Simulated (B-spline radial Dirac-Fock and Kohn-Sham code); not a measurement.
## Dipole and non-dipole photoemission parameters of Cf⁵⁺ 4d5/2

System: the Cf⁵⁺ ion, configuration [Rn] 5f7; threshold 998.0 eV (orbital energy of the model). These are calculated numbers from an atomic code on a B-spline grid; the model is Dirac-Hartree-Slater photoionisation with a Latter tail; cross sections with all multipoles, angular parameters from the dipole term and its interference with E2.

The run's input, task.json:

```json
{"items": [{
  "Z": 98,
  "q": 5,
  "cfg": [[1, 0, 2], [2, 0, 2], [2, 1, 6], [3, 0, 2], [3, 1, 6], [3, 2, 10], [4, 0, 2], [4, 1, 6], [4, 2, 10], [4, 3, 14], [5, 0, 2], [5, 1, 6], [5, 2, 10], [5, 3, 7], [6, 0, 2], [6, 1, 6]],
  "A": 251,
  "rrms": 5.8435,
  "do": "xps",
  "hv": [56.9, 62.6, 156.0, 220.0, 270.0, 297.0, 300, 328.0, 400, 438.0, 454.0, 1000, 1253.6, 1486.9, 1500.0, 1750.0, 1890.0, 2630.0, 2680.0, 2984.4, 3240.0, 3690.0, 3800.0, 3890.0, 4000, 5650.0, 6000, 6870.0, 7160.0, 7400.0]
}]}
```

Run with: `python xray2_run.py task.json out`

```
hν (eV)  σ (kb)      β       γ      δ
 1253.6     308  0.252   0.100  0.182
 1486.9     260  0.648   0.242  0.094
   1500     257  0.664   0.242  0.090
   1750     211  0.900   0.185  0.042
   1890     189  0.989   0.134  0.027
   2630     107  1.236  -0.047  0.009
   2680     103  1.245  -0.052  0.010
 2984.4    83.7  1.290  -0.067  0.012
   3240    70.8  1.316  -0.063  0.015
   3690    53.7  1.347  -0.028  0.022
   3800    50.3  1.352  -0.016  0.024
   3890    47.8  1.356  -0.005  0.025
   4000       ?      ?       ?      ?
   5650    19.6  1.367   0.293  0.053
   6000    16.8  1.362   0.358  0.058
   6870    11.8  1.347   0.519  0.071
   7160    10.6  1.340   0.572  0.076
   7400    9.66  1.335   0.616  0.079
```

**Question.** Give the values at 4000 eV.

**Answer.** σ = 44.9 kb, β = 1.360, γ = 0.010, δ = 0.027.
